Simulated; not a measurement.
Z-matrix (Å, degrees):
```
C
C 1 1.3822
H 2 1.0890 1 122.02
H 1 1.1021 2 124.58 3 179.19
H 2 1.1331 3 115.02 1 136.69
H 2 1.1504 3 113.37 5 99.89
C 1 1.5430 4 112.09 2 179.25
O 7 1.1917 1 122.43 4 96.19
H 7 1.1331 8 119.64 1 178.51
```
Charge +2, spin multiplicity 2.

These are frozen-core CCSD(T)/cc-pVTZ // B3LYP-D3(BJ)/def2-TZVP values and carry that method's errors.

```yaml
HF energy: -190.53200 Ha
MP2 correlation energy: -0.62750 Ha
```

Task: Estimate the CCSD correlation energy, the (T) correction, the total energy and the T1 diagnostic.

Result: 
```json
{
  "CCSD correlation energy": "-0.67524 Ha",
  "(T) correction": "-0.03021 Ha",
  "CCSD(T) total energy": "-191.23745 Ha",
  "T1 diagnostic": "0.033"
}
```
